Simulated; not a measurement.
The mean radii <r> (bohr) of the occupied orbitals of an atom or ion are listed with their occupations. Method: scalar-relativistic Kohn-Sham, PBEsol, spin-polarised, spherical densities, finite nucleus; Fermi nuclear charge, rms radius of each element as measured or else 0.836 A^(1/3) + 0.57 fm; computed with a radial shooting solver on a logarithmic mesh with Libxc functionals.

orbital  occ.      <r>
1s down     1  0.01220
1s up       1  0.01220
2s up       1  0.05116
2s down     1  0.05116
2p up       3  0.04873
2p down     3  0.04873
3s up       1   0.1323
3s down     1   0.1323
3p up       3   0.1382
3p down     3   0.1382
3d up       5   0.1262
3d down     5   0.1262
4s up       1   0.2842
4s down     1   0.2842
4p up       3   0.3094
4p down     3   0.3094
4d up       5   0.3198
4d down     5   0.3198
4f up       7   0.3101
4f down     7   0.3100
5s up       1   0.5781
5s down     1   0.5776
5p up       3   0.6553
5p down     3   0.6545
5d up       5   0.7584
5d down     5   0.7577
6s up       1    1.275
6s down     1    1.280
6p up       3    1.613
6p down     3    1.626
5f up       7    1.135
5f down     4    1.153

Name the element and its charge. Open shells, if any, are filled with parallel spins first.

Answer. Z = 99, einsteinium, charge +2: Es2+ in [Rn] 5f11. The 1s radius gives Z: for a bare nucleus <r> = (2 gamma + 1)/(2Z) with gamma = sqrt(1 - (Z/c)^2), 0.01203 bohr for Z = 99, and screening makes it slightly larger (0.01220 here). The occupations add up to 97, and the charge is Z minus that.

The calculation behind this took 0.36 s on one thread (processor not recorded).
